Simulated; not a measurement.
A set of 12 reactions (silylene loss), with CCSD(T)/CBS values in kJ/mol:

| reaction | ΔE |
| --- | --- |
| `[SiH3][SiH2][InH2]` → `[SiH3][InH2]` + `[SiH2]` | 249.1 |
| `[SiH3]N[SiH2]O[SiH3]` → `N[SiH2]O[SiH3]` + `[SiH2]` | 291.8 |
| `[SiH3]OBCl` → `OBCl` + `[SiH2]` | 323.9 |
| `C=CCO[SiH3]` → `C=CCO` + `[SiH2]` | 318.6 |
| `F[SiH2]N([SiH3])[SiH3]` → `F[SiH2]N[SiH3]` + `[SiH2]` | 289.9 |
| `CO[SiH](Cl)O[SiH3]` → `CO[SiH](O)Cl` + `[SiH2]` | 340.0 |
| `[SiH3]S[SiH2]Cl` → `S[SiH2]Cl` + `[SiH2]` | 299.5 |
| `[OH][Al]([Cl])[O][SiH3]` → `[OH][Al]([OH])[Cl]` + `[SiH2]` | 343.1 |
| `[SiH3]BCBr` → `BCBr` + `[SiH2]` | 225.7 |
| `F[Si](F)(F)B(Cl)Cl` → `FB(Cl)Cl` + `F[Si]F` | 147.2 |
| `[BH2][AlH][O][SiH3]` → `[BH2][AlH][OH]` + `[SiH2]` | 343.0 |
| `[SiH3]N[SiH2]O[SiH3]` → `O[SiH2]N[SiH3]` + `[SiH2]` | 341.4 |

Isolated molecules relaxed with PBE0-D4/def2-TZVP; ΔE leaves out vibrations. CCSD(T)/CBS is the MP2 limit (def2-TZVPP, def2-QZVPP) plus CCSD(T) − MP2 in def2-TZVPP, frozen cores. Small cases extrapolate CCSD(T) itself. Functionals use def2-TZVPP. B3LYP here is the variant with VWN-RPA as its local correlation; programs differ in this. def2 core potentials past Kr. For Br, In outer-core shells are correlated without core-valence functions, which leaves a few kJ/mol of doubt a bond. Scalar relativity is left out up to krypton. Each species was taken in one conformer, which may not be the lowest. Close contacts that the SMILES don't draw, and that count in the energies: Br···B 2.29 Å in `[SiH3]BCBr`; Br···B 2.32 Å in `BCBr`.

(1) Give the mean, mean absolute and largest difference (level minus CCSD(T)/CBS, kJ/mol) for: PBE-D4, r2SCAN-D4, PBE0-D4, B3LYP-D4, ωB97M-V, PBE, r2SCAN, MP2/def2-TZVPP, SCS-MP2/def2-TZVPP, HF/def2-QZVPP, MP2/def2-QZVPP, SCS-MP2/def2-QZVPP, HF/CBS(def2), MP2/CBS(def2). (An estimate is asked.)

The largest T1 diagnostic in the set is 0.015, for `F[Si]F` (customary mark 0.02).

CCSD(T)/CBS is a level of theory with its own doubt, and the functionals carry their triple-zeta basis error, so these figures describe this set and don't rank the functionals.

Answers

(1) Computed: 
```csv
level,mean,mean absolute,largest
PBE-D4,-5.4,10.1,-15.0
r2SCAN-D4,17.2,17.2,23.3
PBE0-D4,6.1,6.5,18.9
B3LYP-D4,-5.0,5.0,-13.0
ωB97M-V,-8.2,8.2,-22.4
PBE,-14.6,16.0,-23.0
r2SCAN,14.7,14.7,21.2
MP2/def2-TZVPP,12.6,12.6,15.7
SCS-MP2/def2-TZVPP,2.6,4.9,7.9
HF/def2-QZVPP,-9.7,12.9,-31.5
MP2/def2-QZVPP,17.2,17.2,21.2
SCS-MP2/def2-QZVPP,7.4,7.5,12.3
HF/CBS(def2),-9.5,12.9,-31.5
MP2/CBS(def2),19.7,19.7,25.3
```

Wall-clock times of runs on species here (3 to 14 atoms): PBE-D4/def2-TZVPP single point (25 runs), 0.3 to 11 s each on 2 to 4 threads, plus one NVIDIA H100 GPU for 2 of the runs; r2SCAN-D4/def2-TZVPP single point (25 runs), 0.55 to 28 s each on 2 to 4 threads, plus one NVIDIA H100 GPU for 2 of the runs; MP2/def2-QZVPP single point (18 runs), 3.5 to 33 s each on 2 to 4 threads, plus one NVIDIA H100 GPU for 3 of the runs; PBE0-D4/def2-TZVP vibrational analysis (20 runs), 0.9 s to 3.6 min each on 2 to 4 threads, plus one NVIDIA H100 GPU for one of the runs. They ran on various AMD EPYC and Arm Neoverse processors (where recorded). Some hosts and some GPUs were shared, and the program was a development build.
